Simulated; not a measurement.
The numbers below are computed, except where a source is named.
Fractional charge and spin in the 6p shell of lawrencium: the spin-up occupation runs from 2 to 3 and the spin-down occupation from 2 to 3; the fullest corner is Lr3+, [Hg] 5f14 6p(up 3, down 3). Code: a radial shooting solver on a logarithmic mesh with Libxc functionals. Model: scalar-relativistic Kohn-Sham, LDA (Slater exchange, Perdew-Wang correlation), spin-polarised, spherical densities, finite nucleus; Fermi nuclear charge, rms radius of each element as measured or else 0.836 A^(1/3) + 0.57 fm. Energy (eV) minus the two flat planes that join the four corners (they meet along the diagonal where the two added fractions sum to one electron); zero is where a piecewise linear energy would lie.

\begin{tabular}{lrrrrr}
down \ up & 2 & 2.25 & 2.5 & 2.75 & 3 \\ \hline
2 & 0.000 & -1.344 & -1.787 & -1.337 & 0.000 \\
2.25 & -1.344 & -1.743 & -1.250 & 0.128 & -1.291 \\
2.5 & -1.787 & -1.250 & 0.171 & -1.207 & -1.716 \\
2.75 & -1.337 & 0.128 & -1.207 & -1.675 & -1.283 \\
3 & 0.000 & -1.291 & -1.716 & -1.283 & 0.000 \\
\end{tabular}

Corners above the fullest one (they belong to Lr4+ and the next ion): (up 3, down 2) 62.526 eV, (up 2, down 3) 62.526 eV, (up 2, down 2) 139.75 eV. With half an added electron in each spin the energy lies 0.171 eV from the planes, and with half an added electron in spin up alone -1.787 eV. The planes are only a guide here: the flat-plane condition holds for ground states with one frontier orbital, while this shell lies below other occupied shells, so the corners above the fullest one are inner-hole states and not the ground states of those ions.

Timing: 15 timed runs behind this needed 0.33 to 0.34 s of wall time each (median 0.33 s), on one thread (processor not recorded).
